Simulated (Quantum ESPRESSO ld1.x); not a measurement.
Valence configurations of the lawrencium ion Lr3+ (all share [Rn]). Calculated with ld1.x of Quantum ESPRESSO 7.5: Dirac Kohn-Sham, LDA (Slater exchange, VWN5 correlation), spin-unpolarised, spherical densities, point nucleus; open shells fill j = l - 1/2 first. Energies are relative to 5f14; eigenvalues in eV.

valence       E (eV)  e(5f5/2)  e(5f7/2)  e(6d3/2)  e(7p1/2)  e(7s1/2)
5f14           0.000   -38.945   -36.269         -         -         -
5f13.5 7p0.5   8.853   -43.067   -40.332         -   -21.293         -
5f13 7s1      12.896   -46.226   -43.434         -         -   -28.056
5f13 6d1      13.114   -43.996   -41.212   -26.488         -         -
5f13 7p1      19.106   -47.254   -44.460         -   -22.452         -
5f12 6d2      29.524   -49.167   -46.274   -28.145         -         -
5f12 7s2      30.981   -53.838   -50.929         -         -   -30.055
5f12 6d1 7p1  36.452   -52.476   -49.573   -30.491   -23.139         -
5f12 7s1 7p1  37.605   -54.832   -51.921         -   -23.977   -30.627
5f12 7p2      44.284   -55.810   -52.896         -   -24.465         -

NIST lists [Rn] 5f14 as the ground configuration; this level of theory agrees among the configurations tried. The energies are those of spherical spin-averaged densities, not of single terms.

Time and hardware: 10 timed runs behind this took 0.89 to 1.1 s of wall time each (median 1 s), on one thread (processor not recorded).
